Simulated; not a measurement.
`B/C=C/B` + `[SiH3][SeH]` → `B/C=C/[Se][SiH3]` + BH₃  (substitution at a C–B bond)

Program: an electronic-structure code. Geometries: PBE0-D4/def2-TZVP. ΔE: electronic, gas phase. CBS: MP2 limit from def2 TZ/QZ plus the TZ coupled-cluster correction, frozen cores. This one scheme is used for every species. Double bonds are as drawn, so ΔE can hold a change between cis and trans. DFT in def2-TZVPP. B3LYP here is the variant with VWN-RPA as its local correlation; programs differ in this. For Se outer-core shells are correlated without core-valence functions, which leaves a few kJ/mol of doubt a bond. Scalar relativity is left out up to krypton. Each species was taken in one conformer, which may not be the lowest.

Question: Is it downhill or uphill in electronic energy at CCSD(T)/CBS, and by how much? (Estimate.)

Answer: Computed: Uphill: ΔE = +43.1 kJ/mol.

Question: What do these levels give: PBE0-D4, ωB97X-V, B2PLYP, PBE, r2SCAN, B3LYP, SCS-MP2/def2-TZVPP, CCSD/def2-TZVPP, CCSD(T)/def2-TZVPP, SCS-MP2/def2-QZVPP, HF/CBS(def2), MP2/CBS(def2)? (Best estimate.)

Answer: Computed: PBE0-D4 40.8, ωB97X-V 44.5, B2PLYP 42.0, PBE 39.4, r2SCAN 39.2, B3LYP 46.6, SCS-MP2/def2-TZVPP 36.5, CCSD/def2-TZVPP 45.2, CCSD(T)/def2-TZVPP 40.9, SCS-MP2/def2-QZVPP 38.0, HF/CBS(def2) 58.2, MP2/CBS(def2) 35.1 kJ/mol.

Largest T1 diagnostic among the species: 0.012.

The D4 term adds −7.7 kJ/mol with B3LYP and −4.3 kJ/mol with PBE0; it sums over pairs of atoms, weighted by their polarisabilities, and B3LYP, whose exchange is more repulsive, gets the larger term. From PBE to PBE0 (25 % exact exchange), in def2-TZVPP and without D4, ΔE moves by +5.7 kJ/mol. In def2-TZVPP, CCSD(T) changes the Hartree–Fock value by −17.0 kJ/mol (the triples alone add −4.3 kJ/mol) and MP2 changes it by −25.0 kJ/mol.

Wall times of runs on species here (4 to 12 atoms): PBE0-D4/def2-TZVPP single point (4 runs), 0.45 to 5 s each on 2 to 4 threads; wB97X-V/def2-TZVPP single point (4 runs), 1.3 to 12 s each on 2 to 4 threads; PBE0-D4/def2-TZVP vibrational analysis (3 runs), 3.5 s to 2 min each on 2 threads; CCSD(T)/def2-TZVPP single point (4 runs), 0.85 s to 6.4 min each on 2 to 4 threads. They ran on Arm Neoverse V1 or Arm Neoverse V2 (where recorded). Some hosts were shared, so the times are rough. The program was a development build.
